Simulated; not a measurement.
Program: an electronic-structure code.

The input (input.yaml):

```yaml
crystal:
  periodic: [false, false, false]
  atoms:
    - { symbol: "N", position_ang: [-1.203933, -0.339165, 0.666827] }
    - { symbol: B, position_ang: [0.192537, -0.234222, 0.518086] }
    - { symbol: O, position_ang: [1.11307, -0.784952, 1.375804] }
    - { symbol: C, position_ang: [0.745849, 0.582258, -0.7315] }
    - { symbol: O, position_ang: [-0.25889, 0.894608, -1.704345] }
    - { symbol: H, position_ang: [-1.696717, -0.795238, 1.424069] }
    - { symbol: H, position_ang: [-1.796887, 0.16679, 0.017936] }
    - { symbol: H, position_ang: [0.728743, -1.23068, 2.139704] }
    - { symbol: H, position_ang: [1.140785, 1.549862, -0.372247] }
    - { symbol: H, position_ang: [1.616937, 0.070045, -1.189508] }
    - { symbol: H, position_ang: [-0.515994, 0.063692, -2.124126] }
magnetization:
  spin_polarized: true
basis:
  gaussian: { orbitals: def2-SVP }
hamiltonian:
  xc: b3lyp
  dispersion: d4
neb:
  order_check: false
  images: 7
  f_tol: 0.05
  max_iterations: 3
  final_atoms:
    - { symbol: "N", position_ang: [-1.74330572, -0.47798648, 1.04537976] }
    - { symbol: B, position_ang: [-0.85049623, -1.42403429, 0.58681169] }
    - { symbol: O, position_ang: [-0.06974464, -2.27185554, 0.19135309] }
    - { symbol: C, position_ang: [1.31492712, 0.99798521, -0.6016] }
    - { symbol: O, position_ang: [0.21452943, 0.29089235, -1.13171453] }
    - { symbol: H, position_ang: [-2.29535708, -0.59045837, 1.88675409] }
    - { symbol: H, position_ang: [-1.79402916, 0.42301851, 0.58602527] }
    - { symbol: H, position_ang: [1.53392388, 0.72419173, 0.44949661] }
    - { symbol: H, position_ang: [1.0704429, 2.07103915, -0.62820902] }
    - { symbol: H, position_ang: [2.23973545, 0.8509487, -1.19125899] }
    - { symbol: H, position_ang: [0.44487405, -0.65074297, -1.17233797] }
  initial_path:
    images:
      - { positions_ang: [[-1.203933, -0.339165, 0.666827], [0.192537, -0.234222, 0.518086], [1.11307, -0.784952, 1.375804], [0.745849, 0.582258, -0.7315], [-0.25889, 0.894608, -1.704345], [-1.696717, -0.795238, 1.424069], [-1.796887, 0.16679, 0.017936], [0.728743, -1.23068, 2.139704], [1.140785, 1.549862, -0.372247], [1.616937, 0.070045, -1.189508], [-0.515994, 0.063692, -2.124126]] }
      - { positions_ang: [[-1.20616374, -0.3159894, 0.8064516], [0.1852188, -0.23819901, 0.56209968], [1.11373368, -0.86565591, 1.36600137], [0.72877353, 0.60493027, -0.68580177], [-0.23032522, 0.75021001, -1.70235856], [-1.6418767, -0.3952648, 1.43193409], [-1.81369323, 0.00849331, 0.11965839], [0.65611209, -1.31309502, 1.63906598], [0.96113978, 1.59732152, -0.34105988], [1.63645346, 0.18627579, -1.07176816], [-0.32387245, -0.07602877, -2.10352274]] }
      - { positions_ang: [[-1.20839449, -0.2928138, 0.9460762], [0.1779006, -0.24217601, 0.60611336], [1.11439737, -0.94635983, 1.35619874], [0.71169806, 0.62760254, -0.64010354], [-0.20176044, 0.60581203, -1.70037213], [-1.5870364, 0.00470841, 1.43979918], [-1.83049947, -0.14980337, 0.22138079], [0.58348119, -1.39551004, 1.13842796], [0.78149455, 1.64478105, -0.30987276], [1.65596993, 0.30250658, -0.95402831], [-0.1317509, -0.21574954, -2.08291948]] }
      - { positions_ang: [[-1.21062523, -0.26963821, 1.08570079], [0.1705824, -0.24615302, 0.65012705], [1.11506105, -1.02706374, 1.3463961], [0.69462259, 0.6502748, -0.59440532], [-0.17319565, 0.46141404, -1.69838569], [-1.5321961, 0.40468161, 1.44766427], [-1.8473057, -0.30810006, 0.32310318], [0.51085028, -1.47792506, 0.63778994], [0.60184933, 1.69224057, -0.27868565], [1.67548639, 0.41873737, -0.83628847], [0.06037064, -0.35547031, -2.06231622]] }
      - { positions_ang: [[-1.21285598, -0.24646261, 1.22532539], [0.1632642, -0.25013003, 0.69414073], [1.11572473, -1.10776766, 1.33659347], [0.67754712, 0.67294707, -0.54870709], [-0.14463087, 0.31701606, -1.69639925], [-1.47735579, 0.80465482, 1.45552937], [-1.86411194, -0.46639674, 0.42482558], [0.43821937, -1.56034008, 0.13715192], [0.4222041, 1.73970009, -0.24749853], [1.69500286, 0.53496816, -0.71854863], [0.25249219, -0.49519109, -2.04171296]] }
      - { positions_ang: [[-1.34546841, -0.30434358, 1.18033898], [-0.09017591, -0.54360609, 0.66730847], [0.81935739, -1.39878963, 1.05028338], [0.83689212, 0.7542066, -0.56193032], [-0.0548408, 0.31048513, -1.55522807], [-1.68185611, 0.45587652, 1.56333555], [-1.84659124, -0.24404293, 0.4651255], [0.7121455, -0.98920713, 0.21523809], [0.5842638, 1.82253486, -0.34267615], [1.83118601, 0.61396329, -0.83672622], [0.30058766, -0.53407906, -1.82436921]] }
      - { positions_ang: [[-1.47808085, -0.36222455, 1.13535257], [-0.34361602, -0.83708216, 0.64047621], [0.52299004, -1.6898116, 0.76397328], [0.99623712, 0.83546614, -0.57515354], [0.03494928, 0.3039542, -1.41405689], [-1.88635643, 0.10709822, 1.67114173], [-1.82907055, -0.02168912, 0.50542542], [0.98607163, -0.41807417, 0.29332427], [0.7463235, 1.90536962, -0.43785377], [1.96736916, 0.69295843, -0.95490381], [0.34868312, -0.57296703, -1.60702546]] }
      - { positions_ang: [[-1.61069328, -0.42010551, 1.09036617], [-0.59705612, -1.13055822, 0.61364395], [0.2266227, -1.98083357, 0.47766318], [1.15558212, 0.91672567, -0.58837677], [0.12473935, 0.29742328, -1.27288571], [-2.09085676, -0.24168007, 1.77894791], [-1.81154986, 0.2006647, 0.54572535], [1.25999775, 0.15305878, 0.37141044], [0.9083832, 1.98820439, -0.53303139], [2.1035523, 0.77195356, -1.0730814], [0.39677859, -0.611855, -1.38968171]] }
      - { positions_ang: [[-1.74330572, -0.47798648, 1.04537976], [-0.85049623, -1.42403429, 0.58681169], [-0.06974464, -2.27185554, 0.19135309], [1.31492712, 0.99798521, -0.6016], [0.21452943, 0.29089235, -1.13171453], [-2.29535708, -0.59045837, 1.88675409], [-1.79402916, 0.42301851, 0.58602527], [1.53392388, 0.72419173, 0.44949661], [1.0704429, 2.07103915, -0.62820902], [2.23973545, 0.8509487, -1.19125899], [0.44487405, -0.65074297, -1.17233797]] }
  spring: -5.0
```

Command:

```bash
$ dft run input.yaml --threads 2 --pin off --max-ram 3072MiB --backend cpu --events-out ev --progress --plain --runs-dir out
```

Task: What happens when this is run?

Result: The input was rejected before any iteration.

```
Error: invalid value for `neb.spring`: must be finite and > 0; got -5 eV/Å²
```

Run time: the B3LYP-D4/def2-SVP path search behind this (11 atoms in its input) lasted 0.02 s of wall time on 2 threads of AMD EPYC 9R45 (Zen 5). The host was shared, so the time is rough. The program was a development build.
